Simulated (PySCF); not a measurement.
Spectrum to structure. Level of theory: TDDFT wB97X-D/def2-SVPD, vertical, gas phase, core orbitals frozen in the response (PySCF). Geometries: PBE0-D3(BJ)/def2-SVP, one conformer each.

```csv
state,ν̃ (cm⁻¹),f,"main configurations (H = HOMO, L = LUMO)"
S1,59330,0.0008,"H→L (74%), H-2→L (12%)"
S2,61770,0.0002,"H-1→L (70%), H-3→L (15%)"
S3,65430,0.013,"H→L+1 (38%), H→L+3 (24%), H→L+2 (15%)"
S4,65940,0.0094,"H→L+2 (44%), H-2→L (28%)"
S5,67990,0.012,"H→L+3 (28%), H-2→L (23%), H→L+2 (13%)"
S6,68980,0.066,"H-3→L (29%), H-1→L+2 (26%)"
S7,69210,0.091,"H-1→L+1 (24%), H-1→L+2 (19%), H-3→L (18%)"
S8,69560,0.070,"H→L+1 (27%), H-2→L+1 (19%), H→L+3 (18%)"
S9,70740,0.060,"H-1→L+1 (20%), H→L+4 (10%)"
S10,71320,0.081,"H-1→L+1 (20%), H→L+4 (14%), H-3→L+1 (14%)"
```

Question: Which structure fits? All have the formula C3H12OSi2.
A. `CC[Si@H]([SiH3])OC`
B. `CC[Si@H](C)O[SiH3]`
C. `CCO[Si@H](C)[SiH3]`

Answer: B. Its S1, at 7.36 eV, is the highest among the candidates; the nearest of the others has S1 at 6.96 eV. S1 is HOMO→LUMO (74%), HOMO-2→LUMO (12%). Löwdin shares by element: HOMO carbon 33% or more, oxygen 18%, silicon 15% or more (atoms not listed hold the other 34%); LUMO silicon 42%, oxygen 10%, hydrogen 9% or more (atoms not listed hold the other 40%). At the same level the other candidates give, for their lowest levels:
- `CC[Si@H]([SiH3])OC`: 6.59 eV (f 0.015); 7.17 eV (f 0.050); 7.30 eV (f 0.011); 7.59 eV (f 0.005); 7.79 eV (f 0.168); T1 5.99 eV; HOMO -9.28, LUMO 1.84 eV
- `CCO[Si@H](C)[SiH3]`: 6.96 eV (f 0.020); 7.22 eV (f 0.010); 7.29 eV (f 0.043); 7.71 eV (f 0.026); 7.83 eV (f 0.006); T1 6.22 eV; HOMO -9.61, LUMO 1.94 eV

The values belong to the conformer `[CH3:1][CH2:2][Si@H:3]([CH3:4])[O:5][SiH3:6]`: C1–C2–Si3–C4 175°, C2–Si3–O5–Si6 -77°.
Triplets come from the Tamm–Dancoff approximation.

Time and hardware: 3 timed runs behind this (TDDFT wB97X-D/def2-SVPD; inputs of 18 atoms) took 3.3 to 4.6 min of wall time each, on one thread (processor not recorded).
